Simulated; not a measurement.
Consider the ligand exchange at the Si–O bond: `CC(=O)O[Si](F)(Cl)Cl` + `O[SiH2]S` → `O[SiH2]S[Si](F)(Cl)Cl` + acetic acid.

Program: an electronic-structure code. Geometries: PBE0-D4/def2-TZVP. ΔE: electronic, gas phase. CBS: MP2 limit from def2 TZ/QZ plus the TZ coupled-cluster correction, frozen cores. DFT in def2-TZVPP. One conformer a species, not always the lowest.

CCSD(T)/CBS gives +0.22 eV.

Another level gave +0.08 eV. Which?
A. PBE0-D4/def2-TZVPP
B. MP2/def2-TZVPP
C. HF/def2-TZVPP
D. SCS-MP2/def2-TZVPP

A. PBE0-D4 0.08, MP2/def2-TZVPP 0.20, SCS-MP2/def2-TZVPP 0.27, HF/def2-TZVPP 0.45 eV.

Largest T1 diagnostic among the species: 0.015.

From PBE to PBE0 (25 % exact exchange), in def2-TZVPP and without D4, ΔE moves by +0.05 eV. The D4 term adds −0.07 eV with B3LYP and −0.04 eV with PBE0; it sums over pairs of atoms, weighted by their polarisabilities, and B3LYP, whose exchange is more repulsive, gets the larger term.

B3LYP here is the variant with VWN-RPA as its local correlation; programs differ in this.

CCSD(T)/CBS has its own doubt, a few kJ/mol and more with outer-core shells, so smaller differences from it don't rank the levels.

Wall times of runs on species here: PBE0-D4/def2-TZVP vibrational analysis (3 runs), 43 s to 2.8 min each. They ran on 2 threads of AMD EPYC 7571 (where recorded), plus one NVIDIA H100 GPU for one of the runs. Some shared hosts and GPUs; development build.
